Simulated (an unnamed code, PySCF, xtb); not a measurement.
Reaction R1 → P1, each structure at its B3LYP-D3(BJ)/def2-TZVP stationary point, reached from a drawn start; harmonic modes at that level show minima.
R1, H2O3S (SMILES O=S(O)O) (charge 0, multiplicity 1):
```xyz
6

O      1.146    -0.348     0.752
S     -0.263     0.468     0.653
O     -0.079     1.446    -0.411
O     -1.239    -0.683     0.032
H      1.628    -0.244    -0.087
H     -1.194    -0.640    -0.939
```
P1, H2O3S (SMILES O=[SH](=O)O) (charge 0, multiplicity 1):
```xyz
6

O     -1.31821    -0.61456    -0.91066
S     -0.42848     0.04631    -0.02014
O     -0.29152     1.46889     0.04022
O      1.02258    -0.59009    -0.23509
H     -0.67692    -0.40890     1.22691
H      1.69256     0.09836    -0.10135
```

P less R. No zero-point or thermal terms. One arrangement of each flexible species, with no search for the lowest.

Cores are frozen in the correlated methods.

The values were computed with the unnamed code with Gaussian orbitals; PySCF for the D3/D4 terms; xtb for the GFN methods. All values are computed, each at the level named.

Q: One of these levels gives 0.176 eV for the reaction energy. Name it.
A. GFN2-xTB
B. SCS-MP2/aug-cc-pV(Q+d)Z
C. PBE-D3(BJ)/def2-TZVPPD
D. wB97X-V/def2-TZVPPD

A: B, SCS-MP2/aug-cc-pV(Q+d)Z. The others give 1.250 (GFN2-xTB), 0.357 (PBE-D3(BJ)/def2-TZVPPD), 0.297 (wB97X-V/def2-TZVPPD)
